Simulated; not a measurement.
Task: Ds, 110 electrons, occupied as [Rn] 5f14 6d9 7s1 (a chosen configuration; the ground configuration is not known). All-electron calculation, Dirac Kohn-Sham, PBE, spin-unpolarised, spherical densities, point nucleus; open shells fill j = l - 1/2 first. Program: a radial shooting solver on a logarithmic mesh with Libxc functionals.

Spin-orbit splittings of the eigenvalues, e(l+1/2) - e(l-1/2), with zeta = 2 splitting/(2l+1) and mean radii in bohr:

shell  occ.  splitting (eV)  zeta (eV)  <r> j=l-1/2  <r> j=l+1/2
2p        6            9833       6556      0.03247      0.04557
3p        6            2369       1579       0.1020       0.1253
3d       10           411.6      164.6       0.1069       0.1133
4p        6           669.7      446.5       0.2322       0.2751
4d       10           109.6      43.83       0.2667       0.2782
4f       14           31.98      9.136       0.2577       0.2631
5p        6           188.5      125.6       0.4788       0.5641
5d       10           26.79      10.71       0.5998       0.6259
5f       14           5.349      1.528       0.7452       0.7639
6p        6           36.68      24.45        1.051        1.300
6d        9               ?          ?        1.843        2.038

Estimate the 6d splitting.

Result: 2.391 eV (zeta = 0.9564 eV).

The calculation behind this took 0.31 s (wall time) on one thread (processor not recorded).
